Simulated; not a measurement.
CH5FSSi (`FCS[SiH3]`). The species carries charge 0 and has multiplicity 1.

```xyz
9

F    -1.4265    1.0375   -1.1358
C    -0.7944   -0.1720   -1.2882
S     0.9652   -0.0882   -0.9099
Si    0.8593    0.1263    1.2162
H    -1.2917   -0.8988   -0.6427
H    -0.8723   -0.4762   -2.3337
H     2.2343   -0.1234    1.7114
H     0.4149    1.4797    1.6289
H    -0.0888   -0.8849    1.7539
```

Question: List the harmonic frequencies (cm⁻¹, unscaled) at PBE0-D4/def2-TZVP. (Best estimate.)

Answer: Computed: 70, 107, 189, 381, 506, 617, 629, 744, 905, 929, 953, 965, 1060, 1257, 1351, 1479, 2219, 2242, 2251, 3071, 3137.

Question: Is this a minimum?

Answer: Yes, all 21 modes are real.

Question: Give the ideal-gas thermochemistry at 298.15 K and 1 bar (rigid rotor, harmonic oscillator; point group C1, symmetry number 1).

Answer: Zero-point energy 149.9 kJ/mol; H(298) − E = 168.4 kJ/mol; entropy 331.1 J/(mol·K), of which translation 165.8, rotation 110.4, vibration 54.9; G(298) − E = 69.7 kJ/mol. Modes under 100 cm⁻¹ are hindered rotations or soft bends, so the harmonic entropy is rough.

Question: And at 400, 500, 600, 800 and 1000 K?

Answer: 
```csv
T (K),H − E (kJ/mol),S (J/mol/K),G − E (kJ/mol)
400,178.6,360.4,34.5
500,190.3,386.3,-2.9
600,203.2,409.9,-42.7
800,232.2,451.6,-129.0
1000,264.3,487.3,-223.0
```

Wall times of runs on this molecule (9 atoms): PBE0-D4/def2-TZVP relaxation, 44 s; PBE0-D4/def2-TZVP vibrational analysis, 2.3 min. They ran on 2 threads of Arm Neoverse V1. The hosts were shared, and the program was a development build.
